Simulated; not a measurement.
Consider the formal exchange of groups at the Si–C bond: `OC[SiH](F)CF` + `C=COCC` → `C[SiH](F)CF` + `C=COCCO`.

Program: an electronic-structure code. Geometries: PBE0-D4/def2-TZVP. ΔE: electronic, gas phase. CCSD(T)/CBS adds triple-zeta CCSD(T) − MP2 to the extrapolated MP2 energy (def2 sets, frozen cores). DFT in def2-TZVPP. B3LYP here is the variant with VWN-RPA as its local correlation; programs differ in this. One conformer a species, not always the lowest.

**Question.** Is it downhill or uphill in electronic energy at CCSD(T)/CBS, and by how much? (An estimate is asked.)

**Answer.** The calculation gave: Downhill: ΔE = -37.4 kJ/mol.

**Question.** What do these levels give: PBE0-D4, B3LYP-D4, ωB97M-V, B2PLYP, r2SCAN, PBE0, SCS-MP2/def2-TZVPP, CCSD(T)/def2-TZVPP, HF/def2-QZVPP, MP2/def2-QZVPP, SCS-MP2/def2-QZVPP, CCSD/CBS(def2)? (Estimate.)

**Answer.** The program gave: PBE0-D4 -35.3, B3LYP-D4 -33.2, ωB97M-V -36.4, B2PLYP -35.8, r2SCAN -36.3, PBE0 -35.7, SCS-MP2/def2-TZVPP -37.4, CCSD(T)/def2-TZVPP -37.8, HF/def2-QZVPP -40.0, MP2/def2-QZVPP -38.8, SCS-MP2/def2-QZVPP -37.3, CCSD/CBS(def2) -37.8 kJ/mol.

Largest T1 diagnostic among the species: 0.012.

From PBE to PBE0 (25 % exact exchange), in def2-TZVPP and without D4, ΔE moves by −3.6 kJ/mol.

Wall times of runs on species here: PBE0-D4/def2-TZVP vibrational analysis (2 runs), 2.7 to 4.3 min each. They ran on 4 threads of Arm Neoverse V1 (where recorded). Some shared hosts; development build.
